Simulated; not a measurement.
The numbers below are computed, except where a source is named.
Lr, 103 electrons, occupied as [Rn] 5f14 7s1.5 7p1.5 (fractional occupations, a model configuration). Code: a radial shooting solver on a logarithmic mesh with Libxc functionals. Model: scalar-relativistic Kohn-Sham, BLYP, spin-unpolarised, spherical densities, finite nucleus; Fermi nuclear charge, rms radius 5.95 fm (estimated from 0.836 A^(1/3) + 0.57 fm).

Radial electron density D(r) = 4 pi r^2 rho(r):

```
   r/bohr * D(r) (the largest magnitude, 210, reaches the edge; | marks zero)
 0.002559 |                          *
 0.003581 |                                 *
 0.004971 |                                      *
 0.006956 |                                        *
 0.009656 |                                     *
  0.01351 |                                  *
  0.01876 |                                     *
  0.02625 |                                                *
  0.03644 |                                                      *
  0.05058 |                                               *
  0.07078 |                                            *
  0.09825 |                                                     *
   0.1375 |                                          *
   0.1909 |                                   *
   0.2671 |                                       *
   0.3708 |                    *
   0.5188 |              *
   0.7202 |            *
    1.008 |      *
    1.399 |  *
    1.958 |*
    2.718 *
    3.773 *
    5.279 *
    7.329 *
    10.26 *
    14.24 *
```

D(r) has 5 maxima, at r = 0.00668, 0.0356, 0.102, 0.243, 0.558 bohr, and minima at 0.0143, 0.0633, 0.176, 0.487 bohr, inside which lie 1.80, 10.69, 30.31, 63.20 electrons.

The run behind this took 0.26 s of wall time on one thread of Arm Neoverse N1. The host was shared, so the time is rough.
